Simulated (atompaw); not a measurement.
# Fe (Z = 26): PAW (atompaw) pseudisation with PBE, scalar-relativistic reference atom.

- Element: Fe
- Generator: atompaw 4.2.0.5
- Type: PAW
- Functional: PBE
- Relativity: scalar-relativistic
- Frozen core: [Ne]
- Valence charge: 16
- Reference configuration: 3s2 3p6 3d6 4s2 4p0
- Partial waves: 3s (bound); 4s (bound); 3p (bound); 4p (bound, empty); 3d (bound); 3d channel at 0.05 Ry; 4f channel at 0.35 Ry
- Local potential: troulliermartins scheme with l = 4 at 1 Ry, radius 1.30 bohr
- Core correction: smooth core density matched at 1.35 bohr
- Augmentation charge: sinc compensation charge, radius 1.70 bohr; PAW radius 1.90 bohr; waves and projectors: bloechl

All-electron outer shells of the reference configuration (PBE, scalar-relativistic, ld1.x):

```json
{"shell": "2s", "level (eV)": "-819.73", "outermost node (bohr)": "0.08", "outermost maximum (bohr)": "0.22"}
{"shell": "2p", "level (eV)": "-698.45", "outermost node (bohr)": "–", "outermost maximum (bohr)": "0.18"}
{"shell": "3s", "level (eV)": "-94.02", "outermost node (bohr)": "0.33", "outermost maximum (bohr)": "0.70"}
{"shell": "3p", "level (eV)": "-60.04", "outermost node (bohr)": "0.30", "outermost maximum (bohr)": "0.72"}
{"shell": "3d", "level (eV)": "-7.50", "outermost node (bohr)": "–", "outermost maximum (bohr)": "0.71"}
{"shell": "4s", "level (eV)": "-5.29", "outermost node (bohr)": "1.00", "outermost maximum (bohr)": "2.41"}
{"shell": "4p", "level (eV)": "-1.33", "outermost node (bohr)": "1.10", "outermost maximum (bohr)": "3.33"}
```

Results:

- Cutoffs needed: 90 Ry and 140 Ry (the cutoffs (Ry, on a coarse ladder) from which the occupation-weighted sum of valence levels, in a spherical-Bessel basis at the reference potential, stays within 10 and 1 mRy of its value at 400 Ry)
- Ghost test: no extra level below or beside the all-electron valence levels (s, p, d, f tested) (spherical-Bessel basis up to 400 Ry, 20 bohr box)
- Lowest eigenvalue of the overlap operator: 0.46 (s channel)
- Overlap eigenvalues printed by atompaw (projector basis): 0.0158, 0.212, 1.05, 5.95, 8.06, 15.3, 25.3
- Share of each valence orbital outside the PAW sphere: 3s 0 %, 4s 84 %, 3p 1 %, 4p 95 %, 3d 12 %

Generation and tests took about 6.9 s on one core of a shared server CPU.
